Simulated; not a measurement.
Molecule: GeF$_{2}$ (charge 0, triplet). 
Structure (B3LYP-D3(BJ)/def2-TZVP minimum search):
SMILES: [F][Ge][F]
```xyz
3

Ge     0.0018    -0.0023     0.3428
F      0.7118     1.2940    -0.6045
F     -0.7182    -1.2858    -0.6143
```
Charge 0, spin multiplicity 3.

Wanted: vertical ionisation energy (to the doublet state of charge +1; each state is the SCF solution reached for its spin), in eV. Correlated levels leave the core frozen; radicals and triplets are spin-unrestricted; no spin-orbit term is included. Frozen are the shells of the preceding noble gas and the d and f shells that filled before the atom's block. Non-relativistic. Basis-set limits of correlation are two-point, X^-3; Hartree-Fock from the larger set. The bracket is a focal-point correction in the basis named.

```csv
level,program,vertical ionisation energy (eV)
HF/aug-cc-pVDZ,unnamed code,(withheld)
HF/aug-cc-pVQZ,unnamed code,8.05
SVWN5/def2-TZVPD,unnamed code,7.87
PBE/def2-TZVPD,unnamed code,7.76
wB97X-V/def2-TZVPD,unnamed code,7.89
B2PLYP/def2-TZVPD,unnamed code,7.86
MP2/aug-cc-pVDZ,unnamed code,(withheld)
RI-MP2/aug-cc-pVQZ,unnamed code,8.00
"RI-MP2/CBS(aug-cc-pVTZ,aug-cc-pVQZ)+[CCSD(T)-MP2]/aug-cc-pVDZ",unnamed code,8.01
"RI-MP2/CBS(aug-cc-pVTZ,aug-cc-pVQZ)+[CCSD(T)-MP2]/aug-cc-pVTZ",unnamed code,(withheld)
```

**Question.** Fill in the missing entries.

**Answer.** 
- HF/aug-cc-pVDZ, vertical ionisation energy (eV): 8.08
- MP2/aug-cc-pVDZ, vertical ionisation energy (eV): 7.94
- RI-MP2/CBS(aug-cc-pVTZ,aug-cc-pVQZ)+[CCSD(T)-MP2]/aug-cc-pVTZ, vertical ionisation energy (eV): 8.03
